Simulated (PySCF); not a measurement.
InMe2(dmp): computed shieldings and shifts

InMe2(dmp), C7H18InN, point group C1.

Geometry (Å), atoms numbered from 1 in this order:
```xyz
27

In    0.8667    0.9271    0.6611
C     0.6084    0.5562    2.7987
H    -0.4467    0.6423    3.1016
H     1.1852    1.2880    3.3859
H     0.9709   -0.4464    3.0758
C     2.8030    0.4925   -0.2527
H     2.7638    0.5487   -1.3512
H     3.1574   -0.5109    0.0327
H     3.5581    1.2159    0.0934
C    -0.6359    2.1452   -0.3943
C    -1.3754    1.2151   -1.3531
C    -1.7003   -0.1313   -0.7153
N    -0.5004   -0.8682   -0.2901
C    -0.8220   -1.8885    0.6974
C     0.1994   -1.4587   -1.4233
H    -1.3382    2.5654    0.3455
H    -0.1926    2.9960   -0.9336
H    -0.7769    1.0508   -2.2665
H    -2.3296    1.6460   -1.7098
H    -2.3086    0.0445    0.1871
H    -2.3077   -0.7651   -1.3932
H     0.0969   -2.3980    1.0210
H    -1.5162   -2.6491    0.2887
H    -1.2835   -1.4252    1.5802
H     0.4660   -0.6849   -2.1545
H    -0.4251   -2.2219   -1.9285
H     1.1310   -1.9310   -1.0828
```

GIAO calculations in PySCF 2.14.0 with density-fitted response routines on the PBE0-D3(BJ)/def2-SVP structure: isolated species, scalar relativity only through the core potential, equivalent atoms averaged; basis pcSseg-1 (def2-TZVP on In).

(1) Give the isotropic shieldings (ppm) with KT2, PBE0.

(2) And the chemical shifts, against references computed in the same way?

(3) Which part of the shielding of N13 depends on the functional?

Answers

(1) 
| atoms | environment | KT2 | PBE0 |
| --- | --- | --- | --- |
| N13 | nitrogen bonded to 3 C, In | 209.1 | 219.2 |
| C12 | carbon bonded to C, N, 2 H | 117.3 | 120.1 |
| C14/C15 | carbon bonded to N, 3 H | 136.0 | 138.1 |
| C11 | carbon bonded to 2 C, 2 H | 152.1 | 155.8 |
| C10 | carbon bonded to C, In, 2 H | 169.3 | 174.5 |
| C2/C6 | carbon bonded to In, 3 H | 192.5 | 195.6 |
| H22/H23/H24/H25/H26/H27 | hydrogen on a carbon bonded to N | 28.97 | 29.15 |
| H20/H21 | hydrogen on a carbon bonded to C, N | 29.07 | 29.27 |
| H18/H19 | hydrogen on a carbon bonded to 2 C | 29.20 | 29.47 |
| H16/H17 | hydrogen on a carbon bonded to C, In | 30.44 | 30.76 |
| H3/H4/H5/H7/H8/H9 | hydrogen on a carbon bonded to In | 31.49 | 31.67 |
| HOMO–LUMO gap (eV) | – | 4.85 | 6.66 |

(2) 
| atoms | nucleus, reference | KT2 | PBE0 |
| --- | --- | --- | --- |
| N13 | 15N, NH3 | 55.2 | 46.5 |
| C12 | 13C, TMS | 66.0 | 64.3 |
| C14/C15 | 13C, TMS | 47.2 | 46.3 |
| C11 | 13C, TMS | 31.1 | 28.6 |
| C10 | 13C, TMS | 13.9 | 9.9 |
| C2/C6 | 13C, TMS | -9.3 | -11.2 |
| H22/H23/H24/H25/H26/H27 | 1H, TMS | 2.21 | 2.11 |
| H20/H21 | 1H, TMS | 2.11 | 2.00 |
| H18/H19 | 1H, TMS | 1.97 | 1.80 |
| H16/H17 | 1H, TMS | 0.74 | 0.50 |
| H3/H4/H5/H7/H8/H9 | 1H, TMS | -0.31 | -0.40 |

(3) Diamagnetic: KT2 324, PBE0 324 ppm; paramagnetic: KT2 -115, PBE0 -105 ppm. The diamagnetic part, set mainly by inner electrons, hardly moves; the paramagnetic part goes with low-lying magnetically allowed excitations and carries the spread.

In is described by an effective core potential, so it has no shielding of its own here; spin–orbit effects on the atoms bonded to it, which can be large, are absent, and the values of these neighbours are rough. Experimental scales use liquid or dissolved standards, which lie at an offset from isolated NH3 (liquid NH3: subtract about 20 ppm).

Wall time of the runs with 27 atoms in the input: PBE0/pcSseg-1 In:def2-TZVP NMR shielding, 41 s; KT2/pcSseg-1 In:def2-TZVP NMR shielding, 43 s. They ran on 2 threads of Intel Xeon 6975P-C. Each time covers all that its run computed. The hosts were shared with other jobs, which can slow a run.
